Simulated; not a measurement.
CH7BS, singlet, at a GFN2-xTB geometry, with bond 3-1 at 1.4 times its length; SC-NEVPT2/STO-3G, CASSCF(6,4).

Here is a job for the program.
Input:
```yaml
crystal:
  periodic: [false, false, false]
  atoms:
    - {symbol: B, position_ang: [-0.60958069, -0.58966332, -0.66783560]}
    - {symbol: H, position_ang: [-0.42336206, -1.75374433, -0.55798293]}
    - {symbol: H, position_ang: [-2.20329026, -0.13397788, -0.66268212]}
    - {symbol: C, position_ang: [0.33735263, 0.17748215, -1.71871966]}
    - {symbol: H, position_ang: [0.23021959, 1.26349828, -1.68618735]}
    - {symbol: H, position_ang: [0.07430731, -0.12847579, -2.72954255]}
    - {symbol: H, position_ang: [1.39779427, -0.04950773, -1.59260067]}
    - {symbol: S, position_ang: [0.00810578, 0.09206779, 1.19056972]}
    - {symbol: H, position_ang: [1.31847000, -0.04489337, 0.96747719]}
    - {symbol: H, position_ang: [0.04461082, 1.38763577, 0.86537130]}
basis:
  gaussian:
    orbitals: STO-3G
magnetization: {spin_polarized: false}
correlation: {method: sc_nevpt2, electrons: all, active_space: {window: {electrons: 6, orbitals: 4}}}
```

Q: Write the output that the program gives for this input, abridged.

A: 
```
Functional definition: HF
328 factors; integrals over basis functions are off by at most 6.1e-5 eV
mean field evaluation 1: about -12486.6414 eV, gradient 1.5e1 eV
mean field evaluation 2: about -12486.7506 eV, gradient 1.5e1 eV
mean field evaluation 4: about -12488.0062 eV, gradient 5.6e-1 eV
mean field evaluation 8: about -12488.0067 eV, gradient 1.5e-4 eV
mean field -12488.00670735 eV, -458.9257818203 hartree, gradient 9.1e-7 eV, S^2 0.000000; 0 other end points of the search recorded, 0 dependent functions left out
reference -12488.00670735 eV, -458.9257818203 hartree; 17, 17 occupied and 9, 9 virtual orbitals, 328 factors
state -12488.93861219 eV, -458.9600286915 hartree
state -12488.93861219 eV, -458.9600286915 hartree; corrected -12492.02366723 eV, -459.0734023729 hartree
WARN: 1 active orbitals are nearly empty or full. The corrections depend on them more than the energy does, and are more stable in an active space without them
Total energy: -12492.02366723 eV, -459.0734023729 hartree
```
